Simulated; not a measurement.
All-electron atom: Mo XIV in [Ne] 3s2 3p4 3d10 4s1 4p2 (not the ground configuration). Calculated with a radial shooting solver on a logarithmic mesh with Libxc functionals: scalar-relativistic Kohn-Sham, AM05, spin-unpolarised, spherical densities, point nucleus.

Normalised radial functions P(r) = r R(r), r in bohr:

```
   r/bohr * 3d (the largest magnitude, 1.6, reaches the edge; | marks zero)
 0.002236 *
 0.003256 *
 0.004705 *
 0.006853 *
 0.009981 *
  0.01442 *
    0.021 *
  0.03059 |*
  0.04455 |  *
  0.06437 |      *
  0.09375 |              *
   0.1365 |                            *
   0.1973 |                                           *
   0.2873 |                                                      *
   0.4185 |                                                 *
   0.6095 |                              *
   0.8806 |          *
    1.283 | *
    1.868 *
    2.699 *
```

3d: eigenvalue -529.40 eV, 0 radial nodes, <r> = 0.395 bohr, 90 % of the charge inside 0.623 bohr.

Timing: the calculation behind this took 0.09 s of wall time on one thread of Arm Neoverse V2. The host was shared, so the time is rough.
